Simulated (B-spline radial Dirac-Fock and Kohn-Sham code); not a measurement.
# K emission of Md⁶⁺

System: Md⁶⁺, [Rn] 5f9.

The run's input, task.json:

```json
{"items": [{
  "Z": 101,
  "q": 6,
  "cfg": [[1, 0, 2], [2, 0, 2], [2, 1, 6], [3, 0, 2], [3, 1, 6], [3, 2, 10], [4, 0, 2], [4, 1, 6], [4, 2, 10], [4, 3, 14], [5, 0, 2], [5, 1, 6], [5, 2, 10], [5, 3, 9], [6, 0, 2], [6, 1, 6]],
  "A": 258,
  "rrms": 5.8921,
  "do": ["binding", "quiet", "decay"],
  "holes": ["K", "L1", "L2", "L3", "M1", "M2", "M3", "M4", "M5", "N1", "N2", "N3", "N4", "N5", "N6", "N7"]
}]}
```

Run with: `python xray_run.py task.json out`

Level of theory: a relativistic independent-particle model: LDA orbitals of the hole state, radiative multipoles to third order, Auger rates from the Coulomb interaction with a continuum orbital, Dirac-Fock energies; a radial atomic solver.

```
        line  multipole  energy (eV)  width (meV)  share (%)
        K-L1         M1     117122.9          312      0.237
  Kα2 (K-L2)         E1     118082.4        40200       30.5
  Kα1 (K-L3)         E1     124164.5        61300       46.5
        K-M1         M1     138072.0          101     0.0766
  Kβ3 (K-M2)         E1     138509.7         7080       5.38
  Kβ1 (K-M3)         E1     139956.0        14300       10.9
Kβ5'' (K-M4)         E2     140627.2          307      0.233
 Kβ5' (K-M5)         E2     140899.8          330      0.250
        K-N1         M1     143489.0         30.5     0.0232
Kβ2'' (K-N2)         E1     143692.7         1820       1.38
 Kβ2' (K-N3)         E1     144090.5         3880       2.95
        K-N4         E2     144409.4         96.7     0.0735
        K-N5         E2     144479.7          105     0.0795
        K-O2         E1     145132.0          481      0.365
        K-O3         E1     145234.9         1030      0.780
        K-O4         E2     145364.2         23.3     0.0177
        K-O5         E2     145379.9         25.0     0.0190
        K-P2         E1     145498.5         99.8     0.0758
        K-P3         E1     145519.7          206      0.157
```

The listed lines hold 100.0 % of the radiative rate. The radiative width is 132 eV in the length form and 135 eV in the velocity form; the two differ because the transition energies are not eigenvalue differences of the potential that gave the orbitals. Kα2/Kα1 is 0.656 and Kβ/Kα is 0.295.

Values without a named source are computed, but for edge energies of neutral atoms, which are taken from tables.
